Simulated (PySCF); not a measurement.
EPR parameters of [C7H5F3]+

Species: C7H5F3 (charge +1 and doublet state).
Cartesian coordinates in Å at the GFN2-xTB level; atoms count from 1:
```xyz
15
C7H5F3 angstrom
F      2.6051    0.7434   -1.1657
C      2.1767    0.4076    0.0449
F      2.5112    1.3629    0.8951
F      2.7957   -0.7196    0.4048
C      0.6646    0.1432    0.0365
C      0.1411   -0.8330   -0.8137
C     -1.2271   -1.0455   -0.9395
C     -2.0667   -0.3835   -0.0553
C     -1.5357    0.5906    0.7821
C     -0.1660    0.8112    0.9206
H      0.8199   -1.5346   -1.2973
H     -1.6251   -1.7662   -1.6393
H     -3.1256   -0.6133   -0.0556
H     -2.2106    1.3116    1.2423
H      0.2382    1.5331    1.6181
```

The hyperfine couplings belong to this conformer and change with its torsions.

Identity: `[C+]1(C=CC=C[CH]1)C(F)(F)F` [radical] (charge +1).

Computed, not measured: PySCF 2.14.0, UKS B3LYP, pcH-1 on C F H, non-relativistic, mean-field spin-orbit, GIAO. Isolated species at its GFN2-xTB geometry, gas phase. The geometry wasn't refined by DFT: couplings that depend on bond lengths, twists or pyramidal angles can differ widely from those at the functional's own minimum, by a factor of two or more for some ions and for spin on atoms past the first row. Stability of the SCF solution: not tested.

```json
{
  "g1, g2, g3": "2.00209, 2.00258, 2.00292",
  "g_iso": "2.00253",
  "Form of g": "rhombic: the two nearest values differ by 41 % of g3 − g1",
  "⟨S²⟩": "0.7615 (exact 0.7500)",
  "α and β electrons": "37, 36",
  "HOMO–LUMO gap, α and β orbitals": "6.09, 1.88 eV",
  "Total energy": "-568.96543 Eh"
}
```

Hyperfine couplings atom by atom, in G; T1 to T3 are the principal values of the dipolar part; ρ(0) is the spin density at the nucleus (MHz turned into gauss with g_iso; 10 G = 1 mT):

```
atom  isotope  a_iso     T1     T2    T3  Mulliken spin population  ρ(0) (bohr⁻³)
  F1      19F    0.9   -2.9   -1.9   4.8                      0.00         0.0006
  C2      13C   -0.1   -0.4   -0.3   0.7                      0.00        -0.0003
  F3      19F   -0.7   -1.0   -0.2   1.3                      0.00        -0.0005
  F4      19F    7.1  -12.3  -11.9  24.2                      0.01         0.0047
  C5      13C   -1.4   -4.2   -3.1   7.3                      0.08        -0.0036
  C6      13C    9.9  -12.8  -12.6  25.5                      0.45         0.0247
  C7      13C   -4.6   -3.0   -0.2   3.1                     -0.03        -0.0114
  C8      13C   -1.5   -4.2   -3.1   7.3                      0.09        -0.0038
  C9      13C   10.1  -13.0  -12.9  25.9                      0.45         0.0252
 C10      13C   -4.7   -2.8   -0.4   3.2                     -0.02        -0.0118
 H11       1H   -6.3   -5.9   -1.6   7.5                     -0.01        -0.0039
 H12       1H    1.3   -1.4   -0.9   2.3                      0.00         0.0008
 H13       1H    0.8   -2.3   -1.5   3.8                      0.00         0.0005
 H14       1H   -5.4   -6.1   -1.7   7.8                     -0.01        -0.0034
 H15       1H    1.4   -1.4   -1.0   2.4                      0.00         0.0009
```

The Mulliken spin populations are largest on C9 (+0.45), C6 (+0.45), C8 (+0.09) and C5 (+0.08).

C6, the radical centre as drawn in `FC(F)(F)[C+]1[CH]C=CC=C1`, holds a spin population of +0.45 out of 1.

Axes: g1 points within 5° of the C9–H14 bond.

Under fast tumbling the dipolar parts average out, and these isotropic splittings remain: 2 × 1H (H11/H15, I = 1/2, 3 lines) with 0.25 mT, 3 × 19F (F1/F3/F4, I = 1/2, 4 lines) with 0.24 mT, 2 × 1H (H12/H14, I = 1/2, 3 lines) with 0.20 mT and 1 × 1H (H13, I = 1/2, 2 lines) with 0.08 mT.

Nuclei that the bonding pattern makes equivalent are averaged, as if the motion that swaps them (rotation, inversion, ring flip) were fast. The three 19F nuclei of mean +6.7 MHz run from -2.0 to 19.8 MHz in the frozen geometry. The 1H value of -6.9 MHz is a mean of couplings from -17.6 to 3.9 MHz in this one geometry, not an average over conformers. The 1H value of -5.7 MHz is a mean of couplings from -15.0 to 3.6 MHz in this one geometry, not an average over conformers.

The 13C coupling of C7/C9 (mean 7.8 MHz) shows only in satellite lines or after enrichment, since that isotope makes up about 1.07 % of natural carbon.

The PySCF run behind this (15 atoms in its input) took 1.8 min (wall time) on one thread of Arm Neoverse V2, with a peak memory of 1.1 GiB. The host was shared with other jobs, which can slow a run.
